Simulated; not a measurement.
Species: Ra+. Configuration: [Xe] 4f14 5d10 6s1 6p6 7s2 (not the ground configuration).

All-electron calculation, Dirac Kohn-Sham, BLYP, spin-unpolarised, spherical densities, point nucleus. Program: a radial shooting solver on a logarithmic mesh with Libxc functionals.

Energy parts (hartree):
total: -25050.0394
kinetic: 30051.7444
electron-nucleus: -64073.2518
Hartree: 9413.9642
exchange-correlation: -442.4962

Orbitals (lengths in bohr, moments of r in powers of bohr; <r^-3> diverges for s and p1/2):
orbital  occ.  eigenvalue (hartree)  <r^-3>
1s1/2       2             -3823.546       -
2s1/2       2             -702.2782       -
2p1/2       2             -676.0787       -
2p3/2       4             -562.9831   30090
3s1/2       2             -174.4717       -
3p1/2       2             -162.6127       -
3p3/2       4             -136.8681    7320
3d3/2       4             -117.8375    1296
3d5/2       6             -112.5016    1022
4s1/2       2             -43.10407       -
4p1/2       2             -37.84396       -
4p3/2       4             -31.28872    1879
4d3/2       4             -22.83822   308.3
4d5/2       6             -21.62139   237.0
4f5/2       6             -10.55885   56.31
4f7/2       8             -10.25632   52.98
5s1/2       2              -9.29019       -
5p1/2       2              -7.33503       -
5p3/2       4              -5.89323   410.7
5d3/2       4              -3.06098   53.02
5d5/2       6              -2.85556   40.16
6s1/2       1              -1.64442       -
6p1/2       2              -1.10981       -
6p3/2       4              -0.88277   63.06
7s1/2       2              -0.32872       -

The highest occupied level is 7s1/2 at -8.945 eV. The density falls to 0.001 e/bohr^3 at r = 5.21 bohr.

Run on one thread of a shared host, so times are rough (Intel(R) Xeon(R) Platinum 8375C CPU @ 2.90GHz): 0.2 s of CPU time, 0.2 s wall, 14 iterations on 2686 mesh points.
